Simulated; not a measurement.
Reaction (ligand exchange at a B–C bond): `FC(F)(F)B(Cl)Cl` + H–F → `FB(Cl)Cl` + `FC(F)F`

Program: an electronic-structure code. Geometries: PBE0-D4/def2-TZVP. ΔE: electronic, gas phase. CCSD(T)/CBS adds triple-zeta CCSD(T) − MP2 to the extrapolated MP2 energy (def2 sets, frozen cores). This one scheme is used for every species. DFT in def2-TZVPP.

| species | ωB97X-V energy (Eh) |
| --- | --- |
| `FC(F)(F)B(Cl)Cl` | -1282.90730 |
| H–F | -100.45411 |
| `FB(Cl)Cl` | -1045.14040 |
| `FC(F)F` | -338.28251 |

Problem. Work out ΔE.

Solution. ΔE = (-1045.14040) + (-338.28251) − (-1282.90730) − (-100.45411) = -0.06150 Eh = -38.6 kcal/mol. CCSD(T)/CBS gives -37.2 kcal/mol.

Largest T1 diagnostic among the species: 0.013.

From PBE to PBE0 (25 % exact exchange), in def2-TZVPP and without D4, ΔE moves by −1.2 kcal/mol. The D4 term adds +2.3 kcal/mol with B3LYP and +1.3 kcal/mol with PBE0; it sums over pairs of atoms, weighted by their polarisabilities, and B3LYP, whose exchange is more repulsive, gets the larger term. At CCSD(T), def2-SVP lies −4.3 kcal/mol from the extrapolated value and def2-TZVPP −1.4 kcal/mol.

B3LYP here is the variant with VWN-RPA as its local correlation; programs differ in this.

Wall times of runs on species here (2 to 7 atoms): CCSD(T)/def2-SVP single point (4 runs), 0.15 to 8 s each; PBE0-D4/def2-TZVP vibrational analysis (4 runs), 1.2 s to 2.5 min each. They ran on 2 to 4 threads of Arm Neoverse V1 or Arm Neoverse V2 (where recorded). Some hosts were shared, and the program was a development build.
